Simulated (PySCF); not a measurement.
The multiplicity is imposed and other spin states were not computed.

[Zn(NH3)4(Cl)2] (charge 0, multiplicity 1)

These are PySCF 2.14.0 with PBE-D3(BJ)/def2-TZVP // TPSS-D3(BJ)/def2-SVP values and carry that method's errors.

```
Property                                                                 Result
----------------------------------------  -------------------------------------
HOMO                                                                   -5.41 eV
dipole moment                                                            0.52 D
HOMO–LUMO gap                                                           4.42 eV
LUMO                                                                   -0.99 eV
charge on the central atom (Mulliken)                                    0.49 e
charge on the central atom (meta-Löwdin)                                 1.23 e
total energy                                                      -2925.4223 Ha
cost                                      about 4 core-minutes (a rough figure)
```

Bonds (Å): Zn1–N2 2.220, Zn1–N6 2.179, Zn1–N10 2.181, Zn1–N14 2.182, Zn1–Cl19 2.267, N2–H3 1.026, N2–H4 1.029, N2–H5 1.026, N6–H7 1.039, N6–H8 1.026, N6–H9 1.026, N10–H11 1.026, N10–H12 1.026, N10–H13 1.039, N14–H15 1.043, N14–H16 1.026, N14–H17 1.026. Angles (°): N2–Zn1–N6 86.8, N2–Zn1–N10 86.7, N2–Zn1–N14 154.7, N2–Zn1–Cl19 90.4, N6–Zn1–N10 148.3, N6–Zn1–N14 86.4, N6–Zn1–Cl19 105.9, N10–Zn1–N14 86.4, N10–Zn1–Cl19 105.1, N14–Zn1–Cl19 114.9, Zn1–N2–H3 115.9, Zn1–N2–H4 100.7, Zn1–N2–H5 116.6, H3–N2–H4 109.1, H3–N2–H5 105.5, H4–N2–H5 108.7, Zn1–N6–H7 96.4, Zn1–N6–H8 115.4, Zn1–N6–H9 119.5, H7–N6–H8 109.6, H7–N6–H9 108.7, H8–N6–H9 106.5, Zn1–N10–H11 119.3, Zn1–N10–H12 115.3, Zn1–N10–H13 96.7, H11–N10–H12 106.4, H11–N10–H13 108.8, H12–N10–H13 109.7, Zn1–N14–H15 94.2, Zn1–N14–H16 118.7, Zn1–N14–H17 118.6, H15–N14–H16 108.8, H15–N14–H17 108.7, H16–N14–H17 106.5.
Charge 0, spin multiplicity 1.
